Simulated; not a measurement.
Reactions of CH5ClGe, SMILES `[CH3][GeH2][Cl]`.

Calculated with an electronic-structure code (gas phase, PBE0-D4/def2-TZVP geometries, no zero-point term in ΔE). CBS: MP2 limit from def2 TZ/QZ plus the TZ coupled-cluster correction, frozen cores. This one scheme is used for every species. Elements past krypton have def2 core potentials. For Ge, Te outer-core shells are correlated without core-valence functions, which leaves a few kJ/mol of doubt a bond. Scalar relativity is left out up to krypton. One conformer a species, not always the lowest.

Problem. Order these by ΔE at CCSD(T)/CBS, lowest first. (An estimate is asked.)
A. `[CH3][GeH2][Cl]` + `C[SiH2]O` → `C[SiH2][O][GeH2][CH3]` + HCl
B. `[CH3][GeH2][Cl]` + HCl → `[Cl][GeH2][Cl]` + CH₄
C. `[CH3][GeH2][Cl]` + `NC1(O)C=N1` → `CNC1(O)C=N1` + `[Cl][GeH3]`
D. `[CH3][GeH2][Cl]` + H₂Te → `[CH3][GeH2][TeH]` + HCl
E. `[CH3][GeH2][Cl]` + `C#C` → `C#[C][GeH2][CH3]` + HCl
F. `[CH3][GeH2][Cl]` + `C=C(N)SBO` → `[CH3][GeH]([NH2])[Cl]` + `C=CSBO`
G. `[CH3][GeH2][Cl]` + `S[SiH2]Cl` → `Cl[SiH2][S][GeH2][Cl]` + CH₄

Solution. B (-78.4 kJ/mol), G (-65.8 kJ/mol), F (-42.2 kJ/mol), D (+6.5 kJ/mol), A (+32.4 kJ/mol), E (+56.8 kJ/mol), C (+73.7 kJ/mol).

Largest T1 diagnostic: 0.014, for `C=CSBO`.

Wall times of runs on species here: PBE0-D4/def2-TZVP vibrational analysis (13 runs), 1.5 s to 2.4 min each. They ran on 2 to 4 threads of Arm Neoverse V1 or Arm Neoverse V2 (where recorded). Some shared hosts; development build.
